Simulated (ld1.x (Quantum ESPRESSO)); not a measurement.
# Building the ultrasoft potential for hafnium (LDA (PZ), non-relativistic).

| Quantity | Value |
| --- | --- |
| Element | hafnium (Hf) |
| Generator | ld1.x (Quantum ESPRESSO) 7.5 |
| Type | ultrasoft |
| Functional | LDA (PZ) |
| Relativity | non-relativistic |
| Frozen core | [Kr] 4d10 4f14 |
| Valence charge | 12 |
| Reference configuration | 5s2 5p6 5d2 6s2 6p0 |
| Partial waves | 5s (bound): rcut 1.65, rcutus 2.15 bohr; 6s (bound): rcut 1.65, rcutus 2.15 bohr; 5p (bound): rcut 2.15, rcutus 2.60 bohr; 6p (bound, empty): rcut 2.15, rcutus 2.60 bohr; 5d (bound): rcut 2.30, rcutus 2.90 bohr; 5d channel at 0.75 Ry: rcut 2.30, rcutus 2.90 bohr |
| Local potential | all-electron potential smoothed inside 2.00 bohr (lloc = -1) |
| Core correction | Bessel-smoothed model core inside 1.40 bohr |
| Augmentation charge | built from norm-conserving waves at rcut, not smoothed further |

All-electron outer shells of the reference configuration (LDA (PZ), non-relativistic, ld1.x):

```csv
shell,level (eV),outermost node (bohr),outermost maximum (bohr)
4d,-208.89,0.23,0.47
5s,-55.77,0.60,1.10
5p,-33.91,0.62,1.20
4f,-23.71,–,0.45
6s,-4.54,1.50,3.15
5d,-3.91,0.67,1.65
6p,-1.58,1.72,4.15
```

(1) Does the generator finish with these settings?

## Answers

(1) No. ld1.x (Quantum ESPRESSO) 7.5 stopped with "run_pseudo: Errors in PS-KS equation": the pseudo-atom solver did not find the valence states with the expected number of nodes, which is the usual sign of a ghost state. Before that it printed "Warning: n=2, l=0 expected 1 nodes, found 2".

Time and hardware: the run behind this lasted 1.2 s of wall time on one thread (processor not recorded).
